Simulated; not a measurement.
Reactions of FH₆NOSi₂, SMILES `O[SiH](F)N[SiH3]`.

Isolated molecules relaxed with PBE0-D4/def2-TZVP; ΔE leaves out vibrations. CBS: MP2 limit from def2 TZ/QZ plus the TZ coupled-cluster correction, frozen cores. This one scheme is used for every species. DFT in def2-TZVPP. For As, Br, Ge outer-core shells are correlated without core-valence functions, which leaves a few kJ/mol of doubt a bond. Scalar relativity is left out up to krypton. Each species was taken in one conformer, which may not be the lowest.

| reaction | PBE-D4 (kJ/mol) | CCSD(T)/CBS(def2) (kJ/mol) |
| --- | --- | --- |
| `O[SiH](F)N[SiH3]` + `S[SiH]1CO1` → `O[SiH](F)S` + `[SiH3]N[SiH]1CO1` | 2 | 2 |
| `O[SiH](F)N[SiH3]` + NH₃ → `N[SiH](O)F` + `N[SiH3]` | 10 | 12 |
| `O[SiH](F)N[SiH3]` + arsine → `[SiH3][AsH2]` + `N[SiH](O)F` | 10 | 22 |
| `O[SiH](F)N[SiH3]` + `N=C=C(O)F` → `OC(F)=C=N[SiH3]` + `N[SiH](O)F` | 2 | 4 |
| `O[SiH](F)N[SiH3]` + `CCB(O)O` → `CCB(O)O[SiH3]` + `N[SiH](O)F` | -30 | -35 |
| `O[SiH](F)N[SiH3]` + `[NH2][GeH3]` → `O[SiH](F)[NH][GeH3]` + `N[SiH3]` | -1 | -2 |
| `O[SiH](F)N[SiH3]` + HBr → `F[SiH](Br)N[SiH3]` + H₂O | 7 | 11 |
| `O[SiH](F)N[SiH3]` + `[OH][GeH3]` → `O[SiH](F)[O][GeH3]` + `N[SiH3]` | -50 | -57 |
| `O[SiH](F)N[SiH3]` + `CO[SiH](C)O` → `C[Si@H](O)O[Si@@H](O)F` + `CN[SiH3]` | -73 | -77 |
| `O[SiH](F)N[SiH3]` + H₂O → `O[SiH](O)F` + `N[SiH3]` | -34 | -33 |

Largest T1 diagnostic: 0.014, for `N=C=C(O)F`.

Wall times of runs on species here: PBE0-D4/def2-TZVP vibrational analysis (17 runs), 0.8 s to 4.5 min each. They ran on 2 to 4 threads of various AMD EPYC, Arm Neoverse and Intel Xeon processors (where recorded), plus one NVIDIA H100 GPU for one of the runs. Some shared hosts and GPUs; development build.
